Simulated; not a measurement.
Neutral flerovium inside a hard spherical wall (all orbitals vanish at R), configuration held at [Rn] 5f14 6d10 7s2 7p2 and not refilled when levels cross. Calculated with a radial shooting solver on a logarithmic mesh with Libxc functionals: scalar-relativistic Kohn-Sham, PBE, spin-polarised, spherical densities, finite nucleus; open shells are filled with parallel spins first (spin-orbit coupling, left out, can overturn this in heavy ions); Fermi nuclear charge, rms radius 6.1 fm (estimated from 0.836 A^(1/3) + 0.57 fm). Eigenvalues in eV for spin up, with the zero of energy where the potential of the charges vanishes at infinity; a dash marks a level that is unbound or too diffuse for the functional's potential to be trusted. A positive occupied level is held by the wall or, in an anion where self-interaction has pushed it up, behind a barrier. The pressure on the wall is -dE/dV.

R (bohr)  E (hartree)  kinetic (hartree)    e(6p)    e(6d)    e(7s)   e(7p)  e(7d, empty)  e(6f, empty)  pressure (GPa)
free      -49230.8270          66227.219  -77.423  -17.153  -15.703  -3.628             -             -               0
15        -49230.8270          66227.219  -77.421  -17.152  -15.702  -3.627         0.698         2.033        < 0.0001
10        -49230.8257          66227.229  -77.321  -17.054  -15.613  -3.547         1.770         4.257          0.0291
7         -49230.8038          66227.350  -76.589  -16.348  -14.995  -2.827         4.757         8.318            1.08
6         -49230.7641          66227.545  -75.831  -15.632  -14.381  -1.898         7.494        11.028            4.20
5         -49230.6405          66228.152  -74.272  -14.196  -13.103   0.349        13.044        15.409            20.2
4         -49230.1572          66230.546  -70.340  -10.647   -9.527   6.808        26.293        23.744             138
3.5       -49229.4074          66234.152  -66.005   -6.670   -4.974  14.674        40.372        31.532             431
3         -49227.5109          66242.816  -58.080    1.034    4.904  30.966        66.475        45.082            1550
2.5       -49222.1099          66265.866  -42.975   17.476   28.889  68.306        119.56        71.670            6750

Cost: 10 timed runs behind this took 0.27 to 0.31 s of wall time each (median 0.29 s), on one thread (processor not recorded).
